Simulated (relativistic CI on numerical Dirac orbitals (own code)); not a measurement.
Calculated at this level of theory: Dirac-Coulomb-Breit CI, separate exchange-only KLI orbitals for each configuration, model QED (radiative potential, 1s self-energy scaled to tabulated hydrogen-like ionisation energies up to Z = 110 and extrapolated), unscaled Slater integrals (own radial code, finite nucleus).

The strongest absorption lines from the ground level of an ion, among the configurations computed and to levels below about 4700 eV (vacuum wavelength in Å, gf): 3.7303 (0.12), 5.8968 (1.1), 7.8705 (2.2), 21.646 (1.6), 38.224 (0.05).

Which ion is it?
A. Ts LXXXIV
B. Ts LXXXII
C. Ds LXXV
D. Lr LXVIII

B. Ts LXXXII has 36 electrons and the ground level 4s²4p⁶ ¹S0; the strongest line goes to 4s²4p⁵4d ³D°1. The pattern of lines fixes the number of electrons, and along that sequence the line energies rise steadily with the charge (about as its square where n changes within one kind of shell, about linearly where n is kept but much faster in heavy ions where fine structure, which grows about as Z⁴, sets the gap, and irregularly where shells cross), which fixes Z. Configurations outside the model, such as inner-shell arrays, can give stronger lines. At this charge energies of transitions that change n are usually good to better than 1 %, and those within a shell (Δn = 0) to a few per cent.

LS names give the leading component of a level, which can be under half, so a name can repeat, a term be missing and a line seem to break the LS rules.

Time and hardware: the run behind this took 2.3 s on one thread of Arm Neoverse N1. The host was shared with other jobs.
